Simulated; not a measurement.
The numbers below are computed, except where a source is named.
All-electron atom: the zirconium ion Zr2+ in [Kr] 4d1.75 4f0.25 (fractional occupations, a model configuration). Code: a radial shooting solver on a logarithmic mesh with Libxc functionals. Model: scalar-relativistic Kohn-Sham, LDA (Slater exchange, Perdew-Wang correlation), spin-polarised, spherical densities, finite nucleus; open shells are filled with parallel spins first (spin-orbit coupling, left out, can overturn this in heavy ions); Fermi nuclear charge, rms radius 4.2694 fm.

Local quantities along the radius. ELF = 1/(1 + alpha^2) is the electron localisation function; alpha = (tau - tau_W)/tau_unif compares the Pauli kinetic energy density with that of the uniform gas (summed over spins); -r V(r) is the screened charge that the Kohn-Sham potential of spin up presents (atomic units). tau is taken from the large components.

r (bohr)    ELF    alpha  -r V(r)
0.003673  0.999  0.02421    39.34
0.005018  0.999  0.02771    39.09
0.006801  0.999  0.03357    38.77
0.009217  0.998  0.04391    38.34
0.01259   0.996  0.06416    37.74
0.01707   0.989   0.1058    36.99
0.02331   0.959   0.2080    35.99
0.0316    0.820   0.4689    34.76
0.04282   0.472    1.058    33.23
0.0585    0.307    1.504    31.31
0.07928   0.510   0.9800    29.08
0.1083    0.756   0.5688    26.41
0.1468    0.709   0.6410    23.48
0.1989    0.340    1.393    20.28
0.2718    0.387    1.259    16.83
0.3683    0.735   0.6010    13.49
0.4992    0.740   0.5928    10.51
0.682     0.311    1.488    8.035
0.9243    0.311    1.490    6.146
1.263     0.784   0.5254    4.676
1.711     0.689   0.6719    3.682
2.319     0.267    1.658    3.087
3.169     0.041    4.865    2.716
4.294     0.004    15.79    2.503
5.82      0.003    18.24    2.440
7.951     0.002    20.38    2.390
10.78     0.000    45.98    2.267
14.72     0.000    274.6    2.117

On this mesh the ELF has minima near r = 0.059, 0.23, 0.79 bohr, which separate the shells, and maxima near 0.13 (0.77), 0.43 (0.78), 1.5 (0.79).

The run behind this needed 0.19 s (wall time) on one thread (processor not recorded).
